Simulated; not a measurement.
Trend from Rf to Hs: ionisation energy by Delta-SCF between NIST ground configurations, and size. Method: scalar-relativistic Kohn-Sham, r2SCAN, spin-polarised, spherical densities, finite nucleus; open shells are filled with parallel spins first (spin-orbit coupling, left out, can overturn this in heavy ions); meta-GGA in the generalised Kohn-Sham scheme; Fermi nuclear charge, rms radius of each element as measured or else 0.836 A^(1/3) + 0.57 fm; computed with a radial shooting solver on a logarithmic mesh with Libxc functionals.

species	configuration	configuration of the ion	IE (eV)	NIST (eV)	kind	-e(HOMO) (eV)	outermost	<r> outermost (bohr)
Rf	[Rn] 5f14 6d2 7s2	[Rn] 5f14 6d1 7s2	5.970	6.02	theory	2.540 (6d)	7s	3.41
Db	[Rn] 5f14 6d3 7s2	[Rn] 5f14 6d2 7s2	7.342	6.8	theory	3.619 (6d)	7s	3.29
Sg	[Rn] 5f14 6d4 7s2	[Rn] 5f14 6d3 7s2	8.654	7.8	semi-emp.	4.674 (6d)	7s	3.20
Bh	[Rn] 5f14 6d5 7s2	[Rn] 5f14 6d4 7s2	9.915	7.7	semi-emp.	5.704 (6d)	7s	3.11
Hs	[Rn] 5f14 6d6 7s2	[Rn] 5f14 6d5 7s2	7.530	7.6	semi-emp.	3.533 (6d)	7s	2.92

Reference values: NIST Atomic Spectra Database (exp. = measured, semi-emp. = semi-empirical, theory = theoretical value adopted there). Open shells are spherical and high-spin; term and fine-structure splittings are not resolved. Spin-orbit splitting is averaged out at the scalar-relativistic level.

Time and hardware: 10 timed runs behind this took 0.47 to 0.62 s of wall time each (median 0.58 s), on one thread (processor not recorded).
